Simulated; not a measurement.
Sc2+, configuration [Ar] 3d1. Calculated with a radial shooting solver on a logarithmic mesh with Libxc functionals: non-relativistic Kohn-Sham, r2SCAN, spin-unpolarised, spherical densities, point nucleus; meta-GGA in the generalised Kohn-Sham scheme.

Unscreened Slater integrals over Kohn-Sham orbitals (hartree). Empty in this configuration: 4s.

integral       value
F0(3d,3d)    0.59602
F2(3d,3d)    0.27471
F4(3d,3d)    0.17073
F0(3d,3p)    0.67133
F2(3d,3p)    0.31477
G1(3d,3p)    0.39349
G3(3d,3p)    0.23586
F0(3d,3s)    0.69110
G2(3d,3s)    0.29529
F0(3d,2p)    0.84025
F2(3d,2p)    0.13056
G1(3d,2p)   0.086055
G3(3d,2p)   0.048550
F0(3d,4s)    0.34773
G2(3d,4s)   0.057964
F0(3p,3p)    0.77533
F2(3p,3p)    0.39068
F0(3p,3s)    0.80256
G1(3p,3s)    0.53490
F0(3p,2p)     1.0538
F2(3p,2p)    0.19667
G0(3p,2p)   0.076762
G2(3p,2p)   0.078971
F0(3p,4s)    0.36113
G1(3p,4s)   0.026511
F0(3s,3s)    0.83297
F0(3s,2p)     1.1070
G1(3s,2p)   0.086646
F0(3s,4s)    0.36386
G0(3s,4s)   0.018516
F0(2p,2p)     2.9683
F2(2p,2p)     1.3918
F0(2p,4s)    0.39274
G1(2p,4s)  0.0096193
F0(4s,4s)    0.28420

Derived for the open shells (J is the average intra-shell exchange parameter used in DFT+U). 3d: Racah B = F2/49 - 5 F4/441 = 0.003671 hartree, C = 35 F4/441 = 0.01355 hartree, C/B = 3.69, F4/F2 = 0.622, J = (F2 + F4)/14 = 0.03182 hartree.

Run time: the run behind this took 0.12 s of wall time on one thread (processor not recorded).
